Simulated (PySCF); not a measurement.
## Correlation energy of Rn+ (radon, charge +1)

[Xe] 4f14 5d10 6s2 6p5, 2P determinant. Computed with PySCF 2.14 in aug-cc-pVTZ-PP with ECP60MDF, with scalar relativity through the core potential. Frozen: 5s2 5p6 5d10; 7 electrons correlated.

```
  level  correlation energy (mhartree)
   CCSD                        -117.13
    (T)                          -3.04
CCSD(T)                        -120.17
```

Diagnostics: T1 = 0.0055, D1 = 0.0149, largest double amplitude 0.030.

Is a single reference adequate?

Yes, within this model without spin-orbit coupling: T1 lies below 0.03 and no double amplitude reaches 0.07.
